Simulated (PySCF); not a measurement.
## A survey of $^{17}$O NMR shifts

One conformer, rapidly exchanging positions averaged, non-relativistic Hamiltonian, in vacuum. Geometry: GFN2-xTB; PBE0/pcSseg-1 with gauge-including orbitals; PySCF.

Shieldings were converted by a linear fit to measured shifts: $^{17}$O (scatter 10.7 ppm rms, 12.2 ppm with the 3 outliers that the fit left out vs liquid water, solution or neat liquid). A few per cent of atoms miss by over 2 rms, more outside the fitted compound classes.

(1) Give the $^{17}$O shifts of `O=CO/C=C1/C[SiH2]CS1`, `COc1cpco1`, `N[SiH2][SiH2]OC1CC=CC1`, `C=CO[Si@@](O)([SiH3])OC(C)=O`.

(2) Match the shifts 529.5, 496.8, 22.7, -24.1 ppm to `C[SiH2]O[Si@@H](C)F`, `O=C(CC[SiH3])C[SiH2]Cl`, `C=CC(=C)[Si@H](O)[SiH2]NC`, `CCC[C@@H](F)C(=O)Cl`.

Answers

(1) 
```
                                                               compound                 environment  δ (ppm)
           [O:1]=[CH:2][O:3]/[CH:4]=[C:5]1/[CH2:6][SiH2:7][CH2:8][S:9]1   O1: ester carbonyl oxygen    359.6
           [O:1]=[CH:2][O:3]/[CH:4]=[C:5]1/[CH2:6][SiH2:7][CH2:8][S:9]1     O3: ester alkoxy oxygen    194.7
                              [CH3:1][O:2][c:3]1[cH:4][p:5][cH:6][o:7]1    O7: aromatic ring oxygen    258.3
                              [CH3:1][O:2][c:3]1[cH:4][p:5][cH:6][o:7]1            O2: ether oxygen     55.4
                                                 N[SiH2][SiH2]OC1CC=CC1      oxygen bonded to C, Si     -2.8
[CH2:1]=[CH:2][O:3][Si@@:4]([OH:5])([SiH3:6])[O:7][C:8]([CH3:9])=[O:10]        O10: carbonyl oxygen    359.4
[CH2:1]=[CH:2][O:3][Si@@:4]([OH:5])([SiH3:6])[O:7][C:8]([CH3:9])=[O:10]  O7: oxygen bonded to C, Si    191.9
[CH2:1]=[CH:2][O:3][Si@@:4]([OH:5])([SiH3:6])[O:7][C:8]([CH3:9])=[O:10]  O3: oxygen bonded to C, Si    109.5
[CH2:1]=[CH:2][O:3][Si@@:4]([OH:5])([SiH3:6])[O:7][C:8]([CH3:9])=[O:10]  O5: oxygen bonded to Si, H     23.2
```

(2) 529.5: O=C(CC[SiH3])C[SiH2]Cl (ketone oxygen); 496.8: CCC[C@@H](F)C(=O)Cl (carbonyl oxygen); 22.7: C[SiH2]O[Si@@H](C)F (oxygen bonded to 2 Si); -24.1: C=CC(=C)[Si@H](O)[SiH2]NC (oxygen bonded to Si, H).

Time and hardware: 8 timed runs behind this (PBE0/pcSseg-1 NMR shielding; inputs of 12 to 22 atoms) took 11 to 89 s of wall time each (median 48 s), on one thread of various AMD EPYC, Arm Neoverse and Intel Xeon processors. The hosts were shared with other jobs.
